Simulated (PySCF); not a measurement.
Excitations are Tamm–Dancoff values on a coarser integration grid. The basis has no diffuse functions, so Rydberg states are missing or too high.

Cartesian coordinates (Å):
```xyz
21

Ca    -0.0019    -0.0057     0.0000
C      0.0049     1.2090     2.3455
C     -1.1455     0.3744     2.3504
C     -0.7073    -0.9776     2.3525
C      0.7140    -0.9787     2.3489
C      1.1541     0.3727     2.3446
H      0.0058     2.2994     2.3788
H     -2.1822     0.7122     2.3882
H     -1.3488    -1.8592     2.3925
H      1.3544    -1.8611     2.3856
H      2.1915     0.7091     2.3771
C     -0.0019     1.2095    -2.3452
C      1.1466     0.3723    -2.3484
C      0.7052    -0.9787    -2.3515
C     -0.7161    -0.9764    -2.3503
C     -1.1531     0.3760    -2.3464
H     -0.0002     2.3000    -2.3783
H      2.1841     0.7076    -2.3844
H      1.3446    -1.8618    -2.3906
H     -1.3585    -1.8575    -2.3883
H     -2.1896     0.7147    -2.3807
```
Charge 0, spin multiplicity 1.

Q: Estimate the S1 oscillator strength, HOMO–LUMO gap and T1 excitation (TDA) that PBE-D3(BJ)/def2-TZVP // B3LYP-D3(BJ)/def2-SVP (PySCF) returns for this input.

A: 
| Property | Result |
|---|---|
| S1 oscillator strength | 0.024 |
| HOMO–LUMO gap | 3.97 eV |
| T1 excitation (TDA) | 3.91 eV |
